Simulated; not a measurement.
Reactions of H$_{6}$N$_{2}$OSi, SMILES `N[SiH](N)O`.

Calculated with an electronic-structure code (gas phase, PBE0-D4/def2-TZVP geometries, no zero-point term in ΔE). CBS: MP2 limit from def2 TZ/QZ plus the TZ coupled-cluster correction, frozen cores. This one scheme is used for every species, atoms too. DFT in def2-TZVPP. No spin–orbit coupling; open shells (•) take unrestricted orbitals. Spin–orbit coupling would lower the free atoms: a little for F. def2 core potentials past Kr. Bonds to Br, Ga, W are less sure, by a few kJ/mol each and by 10 to 20 or more in all where they break to atoms, as the def2 sets lack core-valence functions. Scalar relativity is left out up to krypton. Each species was taken in one conformer, which may not be the lowest.

```
                                                                            reaction  PBE-D4 (eV)  MP2/CBS(def2) (eV)  r2SCAN-D4 (eV)
                               `N[SiH](N)O` + `N[SiH2]S` → `N[SiH2]S[SiH](N)O` + NH₃        -0.37               -0.27           -0.27
                                             `N[SiH](N)O` + H₂S → `N[SiH](O)S` + NH₃        -0.05                0.01            0.01
                                         `N[SiH](N)O` + CH₃NH₂ → `CN[SiH](N)N` + H₂O         0.45                0.45            0.52
`N[SiH](N)O` + `[O]=[W](=[S])([Cl])[Cl]` → `N[SiH](N)Cl` + `[O]=[W]([OH])(=[S])[Cl]`         0.14                0.38            0.16
                                    `N[SiH](N)O` + `NBCBr` → `N[Si](N)(O)Br` + `CBN`        -1.61               -1.70           -1.70
                                             `N[SiH](N)O` + H–F → `N[SiH](N)F` + H₂O        -0.49               -0.49           -0.53
                           `N[SiH](N)O` + `NCN[SiH2]N` → `N[SiH2]N[SiH](N)O` + `NCN`        -0.22               -0.17           -0.21
                      `N[SiH](N)O` + `[F][GaH][Cl]` → `N[SiH](N)[Ga]([F])[Cl]` + H₂O         0.68                0.93            0.91
                                          `N[SiH](N)O` + F• → `[NH][SiH](N)O`• + H–F        -1.13               -0.99           -1.01
                                 `N[SiH](N)O` + `S[Si]Cl` → `N[SiH](O)Cl` + `N[Si]S`        -0.16               -0.19           -0.19
```

Task: Give the CCSD(T)/CBS values in the same order. (An estimate is asked.)

Result: Computed: -0.22, 0.04, 0.47, 0.23, -1.64, -0.51, -0.19, 0.90, -0.93, -0.17 eV.

Largest T1 diagnostic: 0.022, for `[O]=[W]([OH])(=[S])[Cl]`.

Wall times of runs on species here (2 to 15 atoms): PBE-D4/def2-TZVPP single point (26 runs), 0.2 to 39 s each on 2 to 4 threads, plus one NVIDIA H100 GPU for 3 of the runs; r2SCAN-D4/def2-TZVPP single point (26 runs), 0.45 to 29 s each on 2 to 4 threads, plus one NVIDIA H100 GPU for 3 of the runs; CCSD(T)/def2-TZVPP single point (26 runs), 0.25 s to 4.9 min each on 2 to 4 threads, plus one NVIDIA H100 GPU for 4 of the runs; PBE0-D4/def2-TZVP vibrational analysis (22 runs), 0.8 s to 4.1 min each on 2 to 4 threads, plus one NVIDIA H100 GPU for one of the runs. They ran on various AMD EPYC, Arm Neoverse and Intel Xeon processors (where recorded). Some hosts and some GPUs were shared with other jobs. The program was a development build.
